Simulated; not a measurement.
Species: fluoride with 2 H2O, sum formula H4O2F, net charge -1, singlet state. It need not be the lowest isomer of its formula. SMILES: O.O.[F-]
Structure (B3LYP-D3(BJ)/def2-TZVP minimum search):
```
F
H 1 1.5188
O 2 1.0206 1 168.73
H 3 0.9624 2 100.88 1 -16.79
H 1 1.5188 2 89.20 3 -21.49
O 5 1.0206 1 168.73 2 -21.49
H 6 0.9624 5 100.88 1 -16.79
```
Charge -1, spin multiplicity 1.

Wanted: vertical triplet-singlet gap (E(triplet) - E(singlet); each state is the SCF solution reached for its spin), in kcal/mol. Valence correlation only, unless marked. Open shells are spin-unrestricted. No spin-orbit coupling. Non-relativistic. Anions need diffuse functions: aug- sets have them; def2-D sets add few. 

```tsv
level	program	vertical triplet-singlet gap (kcal/mol)
HF/aug-cc-pVDZ	unnamed code	112.5
HF/aug-cc-pVTZ	unnamed code	110.0
SVWN5/def2-TZVPD	unnamed code	125.4
PBE/def2-TZVPD	unnamed code	122.3
B3LYP/def2-TZVPD	unnamed code	137.8
PBE0/def2-TZVPD	unnamed code	140.1
BHLYP/def2-TZVPD	unnamed code	145.5
wB97M-V/def2-TZVPD	unnamed code	153.2
SCS-MP2/aug-cc-pVDZ	unnamed code	145.6
```
